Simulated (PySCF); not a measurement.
## Radial density of Ra⁺ (radium, charge +1)

r2SCAN, [Rn] 6d1, 2D determinant (an excited configuration). All numbers are calculated (PySCF 2.14, scalar relativity by spin-free X2C-1e, in cc-pVQZ-X2C (10s9p7d4f1g, 109 functions)).

```tsv
r (bohr)	4πr²ρ (e/bohr)	4πr²(ρα − ρβ)
0.0161	111.3	-0.0002
0.0272	130.8	-0.0002
0.0457	170.6	0.0024
0.0768	133.3	0.0089
0.129	162.0	0.0032
0.217	95.75	0.0073
0.366	104.5	0.0096
0.615	37.00	0.0257
1.03	19.64	0.0165
1.74	7.101	0.0889
2.93	1.756	0.3246
4.92	0.1708	0.1456
8.28	0.008124	0.0081
```

Densities and radii are taken from the X2C orbitals without a picture-change correction, which distorts them close to the nucleus.

Spin-orbit coupling, absent here, splits the open shell strongly.
